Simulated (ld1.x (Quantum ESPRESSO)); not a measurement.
**PBE TM dataset for polonium, fully relativistic all-electron reference.**

ld1.x (Quantum ESPRESSO) 7.5 was run on this input:

```
&input
   title='Po', zed=84., rel=2, dft='PBE', iswitch=3,
   config='[Xe] 4f14 5d10 6s2 6p4 6d-2', rel_dist='average',
   nld=5, rlderiv=2.60, eminld=-3.0, emaxld=5.0, deld=0.02
 /
 &inputp
   pseudotype=2, tm=.true., lloc=2,
   nlcc=.false.,
   file_pseudopw='Po.UPF', file_wfcaegen='ae.wfc', file_wfcncgen='nc.wfc', file_beta='beta', file_chi='chi'
 /
3
6S  1  0   2.00   0.00  1.75  1.75  0.0
6P  2  1   4.00   0.00  2.40  2.40  0.0
6D  3  2  -2.00  -0.15  1.90  1.90  0.0
 &test
   configts(1)='6s2 6p4'
 /
```

Command:

```bash
ld1.x < Po.in > Po.out
```

Resulting log (shortened: banner, matrices, multipoles, cross overlaps and the repeated all-electron block are left out):

```
Program LD1 v.7.5
     --------------------------- All-electron run ----------------------------

     Po
     dirac relativistic calculation

     atomic number is 84.00
     dft =PBE   lsd =0 sic =0 latt =0  beta=0.20 tr2=1.0E-14
     Exchange-correlation= PBE
                           (   1   4   3   4   0   0   0)
     mesh =1283 r(mesh) =  98.90732 a.u. xmin = -7.00 dx = 0.01250
     1 Ry =  13.60569312 eV, c = 137.03599908

     n l j   nl                  e(Ry)          e(Ha)          e(eV)
     Spin orbit split results
     1 0 0.5 1S 1( 2.00)     -6843.7770     -3421.8885    -93114.3299
     2 0 0.5 2S 1( 2.00)     -1233.9838      -616.9919    -16789.2053
     2 1 0.5 2P 1( 2.00)     -1185.9172      -592.9586    -16135.2252
     2 1 1.5 2P 1( 4.00)     -1005.3284      -502.6642    -13678.1898
     3 0 0.5 3S 1( 2.00)      -299.4298      -149.7149     -4073.9501
     3 1 0.5 3P 1( 2.00)      -277.7355      -138.8678     -3778.7842
     3 1 1.5 3P 1( 4.00)      -237.1605      -118.5802     -3226.7324
     4 0 0.5 4S 1( 2.00)       -69.6251       -34.8125      -947.2972
     4 1 0.5 4P 1( 2.00)       -60.1561       -30.0781      -818.4660
     4 1 1.5 4P 1( 4.00)       -50.0903       -25.0451      -681.5132
     3 2 1.5 3D 1( 4.00)      -201.8307      -100.9154     -2746.0472
     3 2 2.5 3D 1( 6.00)      -193.2659       -96.6329     -2629.5163
     5 0 0.5 5S 1( 2.00)       -12.5842        -6.2921      -171.2165
     5 1 0.5 5P 1( 2.00)        -9.2546        -4.6273      -125.9153
     5 1 1.5 5P 1( 4.00)        -7.2606        -3.6303       -98.7853
     4 2 1.5 4D 1( 4.00)       -34.7461       -17.3731      -472.7454
     4 2 2.5 4D 1( 6.00)       -32.8686       -16.4343      -447.2003
     4 3 2.5 4F 1( 6.00)       -12.9147        -6.4574      -175.7140
     4 3 3.5 4F 1( 8.00)       -12.4755        -6.2377      -169.7372
     5 2 1.5 5D 1( 4.00)        -2.5790        -1.2895       -35.0888
     5 2 2.5 5D 1( 6.00)        -2.3262        -1.1631       -31.6499
     6 0 0.5 6S 1( 2.00)        -1.2350        -0.6175       -16.8036
     6 1 0.5 6P 1( 1.33)        -0.5443        -0.2721        -7.4054
     6 1 1.5 6P 1( 2.67)        -0.3665        -0.1832        -4.9860
     Averaged results
     1 0     1S 1( 2.00)     -6843.7770     -3421.8885    -93114.3299
     2 0     2S 1( 2.00)     -1233.9838      -616.9919    -16789.2053
     2 1     2P 1( 6.00)     -1065.5247      -532.7623    -14497.2016
     3 0     3S 1( 2.00)      -299.4298      -149.7149     -4073.9501
     3 1     3P 1( 6.00)      -250.6855      -125.3427     -3410.7497
     4 0     4S 1( 2.00)       -69.6251       -34.8125      -947.2972
     4 1     4P 1( 6.00)       -53.4456       -26.7228      -727.1641
     3 2     3D 1(10.00)      -196.6918       -98.3459     -2676.1287
     5 0     5S 1( 2.00)       -12.5842        -6.2921      -171.2165
     5 1     5P 1( 6.00)        -7.9253        -3.9626      -107.8286
     4 2     4D 1(10.00)       -33.6196       -16.8098      -457.4183
     4 3     4F 1(14.00)       -12.6637        -6.3319      -172.2987
     5 2     5D 1(10.00)        -2.4273        -1.2137       -33.0255
     6 0     6S 1( 2.00)        -1.2350        -0.6175       -16.8036
     6 1     6P 1( 4.00)        -0.4257        -0.2129        -5.7925

     final scf error:  3.0E-15 reached in  28 iterations

     Etot =  -44495.514322 Ry,  -22247.757161 Ha, -605392.313209 eV

     Ekin =   52302.048503 Ry,   26151.024251 Ha,  711605.621633 eV
     Encl = -113037.206561 Ry,  -56518.603281 Ha,-1537949.543954 eV
     Eh   =   17053.879828 Ry,    8526.939914 Ha,  232029.855494 eV
     Exc  =    -814.236091 Ry,    -407.118045 Ha,  -11078.246382 eV

     normalization and overlap integrals

     s(1S/1S) =  1.000000  <r> =   0.0155  <r2> =    0.0003  r(max) =   0.0095
     s(2S/2S) =  1.000000  <r> =   0.0646  <r2> =    0.0050  r(max) =   0.0554
     s(2P/2P) =  1.000000  <r> =   0.0529  <r2> =    0.0035  r(max) =   0.0410
     s(2P/2P) =  1.000000  <r> =   0.0621  <r2> =    0.0047  r(max) =   0.0483
     s(3S/3S) =  1.000000  <r> =   0.1681  <r2> =    0.0325  r(max) =   0.1563
     s(3P/3P) =  1.000000  <r> =   0.1587  <r2> =    0.0294  r(max) =   0.1450
     s(3P/3P) =  1.000000  <r> =   0.1754  <r2> =    0.0357  r(max) =   0.1603
     s(4S/4S) =  1.000000  <r> =   0.3698  <r2> =    0.1545  r(max) =   0.3479
     s(4P/4P) =  1.000000  <r> =   0.3704  <r2> =    0.1562  r(max) =   0.3479
     s(4P/4P) =  1.000000  <r> =   0.4052  <r2> =    0.1866  r(max) =   0.3797
     s(3D/3D) =  1.000000  <r> =   0.1521  <r2> =    0.0272  r(max) =   0.1248
     s(3D/3D) =  1.000000  <r> =   0.1571  <r2> =    0.0289  r(max) =   0.1296
     s(5S/5S) =  1.000000  <r> =   0.8100  <r2> =    0.7348  r(max) =   0.7552
     s(5P/5P) =  1.000000  <r> =   0.8595  <r2> =    0.8319  r(max) =   0.7840
     s(5P/5P) =  1.000000  <r> =   0.9471  <r2> =    1.0103  r(max) =   0.8665
     s(4D/4D) =  1.000000  <r> =   0.4079  <r2> =    0.1921  r(max) =   0.3703
     s(4D/4D) =  1.000000  <r> =   0.4189  <r2> =    0.2024  r(max) =   0.3797
     s(4F/4F) =  1.000000  <r> =   0.4261  <r2> =    0.2162  r(max) =   0.3309
     s(4F/4F) =  1.000000  <r> =   0.4321  <r2> =    0.2223  r(max) =   0.3351
     s(5D/5D) =  1.000000  <r> =   1.1531  <r2> =    1.5322  r(max) =   0.9818
     s(5D/5D) =  1.000000  <r> =   1.1933  <r2> =    1.6431  r(max) =   1.0067
     s(6S/6S) =  1.000000  <r> =   2.0594  <r2> =    4.7934  r(max) =   1.7890
     s(6P/6P) =  1.000000  <r> =   2.5432  <r2> =    7.4446  r(max) =   2.1047
     s(6P/6P) =  1.000000  <r> =   2.9547  <r2> =   10.1084  r(max) =   2.3850

     ------------------------ End of All-electron run ------------------------

     --------------------- Generating NC pseudopotential ---------------------

      Generating local pot.: lloc=2, j= 1.50, matching radius rcloc =   1.9000

      Generating local pot.: lloc=2, j= 2.50, matching radius rcloc =   1.9000

     Fully relativistic calculation: |psi|^2

     Wfc 6S LC norm =  0.99986757 SC norm =  0.00013050 missing  0.00000193

     Wfc 6P LC norm =  0.99991577 SC norm =  0.00008388 missing  0.00000035

     Wfc 6P LC norm =  0.99993888 SC norm =  0.00005616 missing  0.00000496

      Wfc   6S  rcut= 1.767  Using Troullier-Martins method

      Wfc   6P  rcut= 2.385  Using Troullier-Martins method

      Wfc   6P  rcut= 2.385  Using Troullier-Martins method

     ------------------- End of pseudopotential generation -------------------

     Computing logarithmic derivative in   2.58688
     Computing logarithmic derivative in   2.58688
     Computing the partial wave expansion
     R is outside the sphere for l=    0 j= 0.50
     R is outside the sphere for l=    1 j= 0.50
     R is outside the sphere for l=    1 j= 1.50
       no projector for channel:   2
       no projector for channel:   2

     ---------------------- Testing the pseudopotential ----------------------

     Po
     dirac relativistic calculation

     atomic number is 84.00   valence charge is  6.00
     dft =PBE   lsd =0 sic =0 latt =0  beta=0.20 tr2=1.0E-14
     mesh =1283 r(mesh) =  98.90732 xmin = -7.00 dx = 0.01250

     n l  j  nl             e AE (Ry)       e PS (Ry)    De AE-PS (Ry)
     1 0 0.5 6S   1( 2.00)       -1.23504       -1.23505        0.00001
     2 1 0.5 6P   1( 1.33)       -0.54429       -0.54428       -0.00000
     2 1 1.5 6P   1( 2.67)       -0.36647       -0.36647        0.00000

     eps = 9.2E-15  iter =  8

     Etot =  -44495.514322 Ry,  -22247.757161 Ha, -605392.313209 eV
     Etotps =   -15.910570 Ry,      -7.955285 Ha,    -216.474332 eV

     Ekin =       4.424433 Ry,       2.212216 Ha,      60.197475 eV
     Encl =       3.833793 Ry,       1.916896 Ha,      52.161408 eV
     Ehrt =      12.690182 Ry,       6.345091 Ha,     172.658719 eV
     Ecxc =      -3.260232 Ry,      -1.630116 Ha,     -44.357723 eV
     Epseu=     -33.598745 Ry,     -16.799372 Ha,    -457.134211 eV

     ---------------------- End of pseudopotential test ----------------------
```

Note: ghost states, extra bound levels that the all-electron valence spectrum of the same l lacks: s at -752.5 eV, p1/2 at -382.9 eV, p3/2 at -381.5 eV. A true bound ghost makes a file unfit for plane-wave use.

Generation and configuration tests took about 3 s on one core of a shared server CPU.
